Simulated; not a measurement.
Reactions of GeH4OSe, SMILES `[OH][GeH2][SeH]`.

Calculated with an electronic-structure code (gas phase, PBE0-D4/def2-TZVP geometries, no zero-point term in ΔE). CCSD(T)/CBS adds triple-zeta CCSD(T) − MP2 to the extrapolated MP2 energy (def2 sets, frozen cores). This one scheme is used for every species, atoms too. No spin–orbit coupling; open shells (•) take unrestricted orbitals. Spin–orbit coupling would lower the free atoms: a little for O; clearly for Ge, Se. def2 core potentials past Kr. Bonds to Ge, Se, Sn are less sure, by a few kJ/mol each and by 10 to 20 or more in all where they break to atoms, as the def2 sets lack core-valence functions. Scalar relativity is left out up to krypton. One conformer a species, not always the lowest.

Order these by ΔE at CCSD(T)/CBS, lowest first. (Best estimate.)
A. `[OH][GeH2][SeH]` + `B1CO1` → `[SeH]C1BO1` + `[OH][GeH3]`
B. `[OH][GeH2][SeH]` → `[OH][GeH]` + H₂Se
C. `[OH][GeH2][SeH]` → Ge• + 4 H• + O• + Se•
D. `[OH][GeH2][SeH]` + `O[SiH3]` → `[OH][GeH2][O][SiH3]` + H₂Se
E. `[OH][GeH2][SeH]` + `C[O][SnH3]` → `C[O][SnH2][SeH]` + `[OH][GeH3]`
F. `[OH][GeH2][SeH]` + `CCl` → `Cl[CH2][GeH2][SeH]` + H₂O
G. `[OH][GeH2][SeH]` + HCl → `[Cl][GeH2][SeH]` + H₂O
H. `[OH][GeH2][SeH]` + CH₃OH → `C[O][GeH2][OH]` + H₂Se

G (-39.3 kJ/mol), E (-23.9 kJ/mol), D (+7.8 kJ/mol), H (+28.8 kJ/mol), F (+44.3 kJ/mol), A (+106.8 kJ/mol), B (+166.8 kJ/mol), C (+2051.5 kJ/mol).

Largest T1 diagnostic: 0.016, for `B1CO1`.

Wall times of runs on species here (2 to 10 atoms): PBE0-D4/def2-TZVP relaxation (17 runs), 0.65 to 80 s each; PBE0-D4/def2-TZVP vibrational analysis (15 runs), 0.8 s to 7.6 min each. They ran on 2 to 4 threads of various AMD EPYC, Arm Neoverse and Intel Xeon processors (where recorded). Some hosts were shared, so the times are rough. The program was a development build.
